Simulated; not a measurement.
Kinetic energies: the exact non-interacting value of the Kohn-Sham orbitals and orbital-free approximations, as 100 (|E| - |E exact|)/|E exact|, negative where the magnitude is too small. Species: Ti15+ [He] 2s2 2p3; Fr+ [Rn]; Sn4+ [Kr] 4d10. Calculated with a radial shooting solver on a logarithmic mesh with Libxc functionals: non-relativistic Kohn-Sham, exchange-only PBE, spin-polarised, spherical densities, point nucleus. Every spin shell is full or empty, so the densities are truly spherical. Functionals are evaluated on that one density, not self-consistently.

functional         Ti15+      Fr+     Sn4+
exact (hartree)  695.496  22474.2  6018.99
Thomas-Fermi       -8.12    -4.48    -5.29
TF + vW/9          -0.37    -0.65    -0.67
TF + vW/5          +5.83    +2.40    +3.03
LC94               +0.03    +0.04    +0.07
APBEK              +0.09    +0.06    +0.13
revAPBEK           +0.59    +0.19    +0.31
Thakkar            -0.09    -0.79    -0.57
Pearson            -2.56    -0.80    -0.92
LKT               +37.59   +15.43   +19.22
Ernzerhof          +0.89    -0.45    -0.39

Run times: 3 timed runs behind this needed 0.07 to 0.28 s of wall time each, on one thread (processor not recorded).
